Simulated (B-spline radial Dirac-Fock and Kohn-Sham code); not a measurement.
Diagram lines of Fm²⁸⁺

System: Fm²⁸⁺, [Xe] 4f14 5d4.

Model: multi-electron Dirac-Fock with separately optimised hole states, Breit and Lamb-shift corrections added in first order. Program: a B-spline atomic structure program. A line energy is the difference of two single-hole energies; the list is a selection of electric-dipole transitions between resolved j subshells. Correlation and solid-state effects are left out.

| line | energy (eV) | wavelength (Å) |
| --- | --- | --- |
| Kβ2' (K-N3) | 140572.3 | 0.088200 |
| Kβ2'' (K-N2) | 140192.1 | 0.088439 |
| Kβ1 (K-M3) | 136514.8 | 0.090821 |
| Kβ3 (K-M2) | 135142.1 | 0.091744 |
| Kα1 (K-L3) | 121053.1 | 0.10242 |
| Kα2 (K-L2) | 115278.0 | 0.10755 |
| Lγ4 (L1-O3) | 27420.6 | 0.45216 |
| Lγ3 (L1-N3) | 26237.3 | 0.47255 |
| Lγ2 (L1-N2) | 25857.1 | 0.47950 |
| Lγ1 (L2-N4) | 25607.1 | 0.48418 |
| Lγ5 (L2-N1) | 24714.7 | 0.50166 |
| Lβ3 (L1-M3) | 22179.9 | 0.55899 |
| Lβ1 (L2-M4) | 21895.2 | 0.56626 |
| Lβ4 (L1-M2) | 20807.1 | 0.59587 |
| Lβ7 (L3-O1) | 20498.7 | 0.60484 |
| Lβ2 (L3-N5) | 19900.1 | 0.62303 |
| Lβ15 (L3-N4) | 19832.1 | 0.62517 |
| Lη (L2-M1) | 19435.3 | 0.63793 |
| Lβ6 (L3-N1) | 18939.7 | 0.65463 |
| Lα1 (L3-M5) | 16381.1 | 0.75688 |
| Lα2 (L3-M4) | 16120.2 | 0.76913 |
| Lℓ (L3-M1) | 13660.3 | 0.90763 |
| Mγ (M3-N5) | 4438.3 | 2.7935 |
| Mβ (M4-N6) | 4190.6 | 2.9586 |
| Mα1 (M5-N7) | 3948.3 | 3.1402 |
| Mα2 (M5-N6) | 3929.7 | 3.1550 |
| Mζ1 (M5-N3) | 3138.2 | 3.9509 |
| Mζ2 (M4-N2) | 3018.8 | 4.1070 |

Values without a named source are computed, but for edge energies of neutral atoms, which are taken from tables.
